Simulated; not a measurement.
C3H7NOSi (`N=CC(O)=C[SiH3]`). Total charge 0; spin multiplicity 1.

```csv
atom,x (Å),y (Å),z (Å)
N1,-2.572,-1.427,0.441
C2,-1.451,-1.277,-0.130
C3,-0.469,-0.197,0.062
O4,-0.818,0.856,0.834
C5,0.756,-0.264,-0.474
Si6,2.046,1.058,-0.261
H7,-2.763,-0.703,1.137
H8,-1.148,-2.029,-0.860
H9,-1.775,0.890,0.933
H10,0.974,-1.157,-1.050
H11,2.471,1.172,1.159
H12,3.228,0.701,-1.087
H13,1.523,2.377,-0.704
```

List the harmonic frequencies (cm⁻¹, unscaled) at PBE0-D4/def2-TZVP. (Best estimate.)

The program gave: 70, 85, 129, 186, 283, 334, 409, 527, 575, 669, 708, 786, 805, 878, 916, 923, 942, 947, 1107, 1138, 1202, 1253, 1394, 1402, 1689, 1718, 2223, 2227, 2232, 3125, 3193, 3428, 3816.

Is this a minimum?

Yes, all 33 modes are real.

Give the ideal-gas thermochemistry at 298.15 K and 1 bar (rigid rotor, harmonic oscillator; point group C1, symmetry number 1).

Zero-point energy 247.1 kJ/mol; H(298) − E = 270.4 kJ/mol; entropy 364.5 J/(mol·K), of which translation 166.4, rotation 114.9, vibration 83.1; G(298) − E = 161.7 kJ/mol. Modes under 100 cm⁻¹ are hindered rotations or soft bends, so the harmonic entropy is rough.

Wall times of runs on this molecule (13 atoms): PBE0-D4/def2-TZVP relaxation, 67 s; PBE0-D4/def2-TZVP vibrational analysis, 4.1 min. They ran on 4 threads (processor not recorded). The program was a development build.
